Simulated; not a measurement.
Reactions of C$_{3}$H$_{8}$BF, SMILES `CBC(C)F`.

Gas-phase electronic energies from the program, PBE0-D4/def2-TZVP geometries. CCSD(T)/CBS is the MP2 limit (def2-TZVPP, def2-QZVPP) plus CCSD(T) − MP2 in def2-TZVPP, frozen cores. This one scheme is used for every species. DFT in def2-TZVPP. B3LYP here is the variant with VWN-RPA as its local correlation; programs differ in this. Triplets are unrestricted, without spin–orbit coupling. Each species was taken in one conformer, which may not be the lowest. Close contacts that the SMILES don't draw, and that count in the energies: Al···F 2.07 Å in `CC(F)[BH][AlH2]`.

| reaction | B3LYP-D4 (eV) | HF/CBS(def2) (eV) | CCSD(T)/CBS(def2) (eV) |
| --- | --- | --- | --- |
| `CBC(C)F` + H₂ → `CBCC` + H–F | -0.90 | -0.99 | -1.04 |
| `CBC(C)F` → `CBC` + `[CH]F` | 3.79 | 3.32 | 3.80 |
| `CBC(C)F` + H–F → `CC(F)BF` + CH₄ | -1.49 | -1.65 | -1.39 |
| `CBC(C)F` + `S=CS` → `CSC=S` + `BC(C)F` | 0.62 | 0.58 | 0.62 |
| `CBC(C)F` + `CCSS` → `CCSSC` + `BC(C)F` | 0.56 | 0.55 | 0.56 |
| `CBC(C)F` → `CBCF` + `[CH2]` (triplet) | 4.56 | 3.10 | 4.65 |
| `CBC(C)F` + `N[SiH](O)F` → `CBO[SiH](N)F` + `CCF` | -1.48 | -1.62 | -1.44 |
| `CBC(C)F` + `[BH2][AlH2]` → `CC(F)[BH][AlH2]` + `BC` | -0.20 | -0.06 | -0.22 |
| `CBC(C)F` + H₂ → `BC(C)F` + CH₄ | -0.13 | -0.37 | -0.11 |
| `CBC(C)F` + H₂ → `BC` + `CCF` | -0.17 | -0.48 | -0.17 |

Largest T1 diagnostic: 0.018, for `[CH]F`.

Wall-clock times of runs on species here (2 to 13 atoms): PBE0-D4/def2-TZVPP single point (21 runs), 0.05 to 4.5 s each on 2 to 4 threads, plus one NVIDIA H100 GPU for one of the runs; PBE0-D4/def2-TZVP vibrational analysis (18 runs), 0.15 s to 3.3 min each on 2 to 4 threads. They ran on various AMD EPYC, Arm Neoverse and Intel Xeon processors (where recorded). Some hosts and some GPUs were shared, and the program was a development build.
